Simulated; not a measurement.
Polarisability of neutral polonium, [Hg] 6p4, at imaginary frequency. All-electron calculation, scalar-relativistic Kohn-Sham, LB94 model potential, spin-polarised, spherical densities, finite nucleus; open shells are filled with parallel spins first (spin-orbit coupling, left out, can overturn this in heavy ions); Fermi nuclear charge, rms radius 5.5628 fm. Program: a radial shooting solver on a logarithmic mesh with Libxc functionals. Response by self-consistent Sternheimer equations with the Hartree and adiabatic LDA kernel, the relativistic mass of each level held fixed and spin-orbit coupling left out.

w (hartree)  alpha1(iw) (bohr^3)
0.00266                    42.09
0.0143                     42.01
0.0360                     41.56
0.0697                     40.17
0.118                      37.13
0.186                      32.05
0.280                      25.43
0.413                      18.49
0.605                      12.43
0.892                      7.841
1.35                       4.691
2.12                       2.619
3.59                       1.268
6.94                      0.4659
17.5                      0.1084

Static values: alpha1 = 42.10 bohr^3 (6.238 angstrom^3; uncoupled 66.43). Recommended static value: 44 bohr^3 (Schwerdtfeger and Nagle, 2023 table).

Timing: the calculation behind this took 3.9 s of wall time on one thread (processor not recorded).
